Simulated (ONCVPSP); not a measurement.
Debugging a pseudopotential input (Rh, ONCVPSP 4.0.1)

Command:

```bash
oncvpspr.x < Rh.dat > Rh.out
```

Input:

```
# ATOM AND REFERENCE CONFIGURATION
# atsym  z   nc   nv     iexc    psfile
  Rh 45.00    8    3  -116133      upf
#
#   n    l    f
    1    0    2.00
    2    0    2.00
    2    1    6.00
    3    0    2.00
    3    1    6.00
    3    2   10.00
    4    0    2.00
    4    1    6.00
    4    2    8.00
    5    0    0.50
    5    1    0.50
#
# PSEUDOPOTENTIAL AND OPTIMIZATION
# lmax
    2
#
#   l,   rc,      ep,       ncon, nbas, qcut
    0    2.40    0.00    4    7    2.60
    1    3.45    0.00    4    8    2.90
    2    1.30    0.00    3    6    8.10
#
# LOCAL POTENTIAL
# lloc, lpopt,  rc(5),   dvloc0
    4    5    1.30    0.00
#
# VANDERBILT-KLEINMAN-BYLANDER PROJECTORs
# l, nproj, debl
    0    2    2.00
    1    2    2.60
    2    3    3.50
#
# MODEL CORE CHARGE
# icmod, fcfact, rcfact
    3    0.00    0.00
#
# LOG DERIVATIVE ANALYSIS
# epsh1, epsh2, depsh
   -2.00    5.00    0.02
#
# OUTPUT GRID
# rlmax, drl
    6.00    0.01
#
# TEST CONFIGURATIONS
# ncnf
    4
# nvcnf
#   n    l    f
    3
    4    2    8.00
    5    0    1.00
    5    1    0.00
#
    3
    4    2    8.00
    5    0    0.00
    5    1    0.00
#
    3
    4    2    7.00
    5    0    0.00
    5    1    0.00
#
    3
    4    2    9.00
    5    0    0.00
    5    1    0.00
#
```

This is an input that runs to its end, with one change: model core set to icmod 3, fcfact 0.00, rcfact 0.00. The unchanged file is no sound one. Note: ghosts flagged at negative energy: s at -78.5 eV; GHOST(+) flagged for p3/2 at 28.9 eV, p1/2 at 32.1 eV. A true bound ghost makes a file unfit for plane-wave use.

**Question.** How does the run end?

**Answer.** The program refuses the input: "test_data: must have fcfact>0.0 for icmod= 1 or 3".

```
ONCVPSP  (Optimized Norm-Conservinng Vanderbilt PSeudopotential)
relativistic version 4.0.1

test_data: must have fcfact>0.0 for icmod= 1 or 3
test_data: must have rcfact>0.0 for icmod= 3
ERROR: test_data found   2 ERROR; stopping
```
